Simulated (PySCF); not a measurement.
C2H3Cl2FSi, SMILES C=C(Cl)[Si@@H](F)Cl. Heavy atoms are numbered as in [CH2:1]=[C:2]([Cl:3])[Si@@H:4]([F:5])[Cl:6]. Hydrogens are named by the atom that carries them.

Coordinates come from a B3LYP-D3(BJ)/def2-SVP optimisation. The structure was generated by enumeration; whether it is a known compound was not checked. One conformer was computed; it need not be the lowest.

Computed with PBE/def2-TZVP (PySCF).

ESP charges are fitted to the potential on shells at 1.4 to 2.0 van der Waals radii. Atomic charges (e), one atom of each kind:

| atom | ESP fit | meta-Löwdin | IAO |
|---|---|---|---|
| C1 (CH2) | -0.28 | -0.23 | -0.29 |
| C2 | ? | -0.24 | -0.31 |
| Cl3 | ? | -0.04 | -0.01 |
| Si4 (SiH) | ? | 1.04 | 1.19 |
| F5 | ? | -0.47 | -0.51 |
| Cl6 | -0.09 | -0.26 | -0.28 |
| H on C1 | 0.18 | 0.15 | 0.18 |
| H on Si4 | 0.02 | -0.09 | -0.13 |

Task: Complete the blanks. (The exact figures need the calculation; the answer reports its results.)

Result: 
- C2, ESP fit: -0.02
- Cl3, ESP fit: -0.06
- Si4 (SiH), ESP fit: 0.25
- F5, ESP fit: -0.17

Task: Give the Mayer and Wiberg (Löwdin basis) orders of the bonds. (The exact figures need the calculation; the answer reports its results.)

Result: 
```
bond     Mayer  Wiberg
-------  -----  ------
C1–C2     1.84    2.15
C2–Cl3    1.02    1.65
C2–Si4    0.95    1.09
Si4–F5    1.14    1.71
Si4–Cl6   1.22    1.86
```
